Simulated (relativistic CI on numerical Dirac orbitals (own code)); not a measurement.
**Md41+: q coefficients and field-shift factors**

These numbers are calculated, not measured: Dirac-Coulomb-Breit CI, orbitals from a KLI potential per configuration, derivatives by finite differences, unscaled Slater integrals, QED left out (own radial code, finite nucleus).

CI space (outside the closed core [Kr] 4d10): 4f14, 4f13 5s, 4f12 5s2, 4f13 5p, 4f12 5s 5p, 4f13 5d, 4f12 5p2, 4f12 5s 5d. Levels of other configurations are missing.

With x = (α/α₀)² − 1 an excitation energy changes as ω = ω₀ + qx; K = 2q/ω₀ is the relative enhancement. Terms are leading LS components, so labels can repeat. The field-shift factor is F = δν/δ⟨r²⟩ for the transition from the lowest level.

Lowest level 4f14 1S_0.

| Level | ω₀ (cm⁻¹) | q (cm⁻¹) | K | F (GHz/fm²) |
| --- | --- | --- | --- | --- |
| 4f13 5s 3F°_4 | 2189321 | -2.565e+06 | -2.34 | 10600 |
| 4f13 5s 1F°_3 | 2198081 | -2.56e+06 | -2.33 | 10600 |
| 4f13 5s 3F°_2 | 2354923 | -2.412e+06 | -2.05 | 10700 |
| 4f13 5s 3F°_3 | 2361514 | -2.409e+06 | -2.04 | 10600 |
| 4f13 5p 3D_3 | 2914886 | -2.363e+06 | -1.62 | 1800 |
| 4f13 5p 3G_4 | 2919506 | -2.362e+06 | -1.62 | 1790 |
| 4f13 5p 3G_3 | 3079860 | -2.213e+06 | -1.44 | 1830 |
| 4f13 5p 3F_2 | 3092838 | -2.205e+06 | -1.43 | 1820 |
| 4f13 5p 3G_5 | 4050648 | -623200 | -0.308 | 263 |
| 4f13 5p 1D_2 | 4055846 | -620800 | -0.306 | 263 |
| 4f13 5p 1F_3 | 4067967 | -622700 | -0.306 | 264 |
| 4f13 5p 3F_4 | 4081046 | -621400 | -0.305 | 264 |
| 4f13 5p 3D_1 | 4203814 | -470500 | -0.224 | 293 |

At this charge energies of transitions that change n are usually good to better than 1 %, and those within a shell (Δn = 0) to a few per cent.
